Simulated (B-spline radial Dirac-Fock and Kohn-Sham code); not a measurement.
# X-ray lines that fill the M5 vacancy in Bh⁶⁺

System: Bh⁶⁺, [Rn] 5f14 6d1 (predicted ground configuration).

These are calculated numbers from a radial B-spline solver; the model is one-electron (LDA, Dirac) transition rates at Dirac-Fock energies.

```csv
line,multipole,energy (eV),rate (s⁻¹),share (%)
Mζ1,E1,3691.3,1.62e+13,2.38
Mα2,E1,4611.2,2.79e+13,4.11
Mα1,E1,4637.9,5.48e+14,80.5
M5-O3,E1,5057.8,4.19e+12,0.616
M5-O6,E1,5400.2,4.02e+12,0.590
M5-O7,E1,5404.2,7.89e+13,11.6
M5-P3,E1,5404.5,7.98e+11,0.117
```

The listed lines hold 100.0 % of the radiative rate. The radiative width is 0.448 eV in the length form and 0.449 eV in the velocity form; the two differ because the transition energies are not eigenvalue differences of the potential that gave the orbitals.
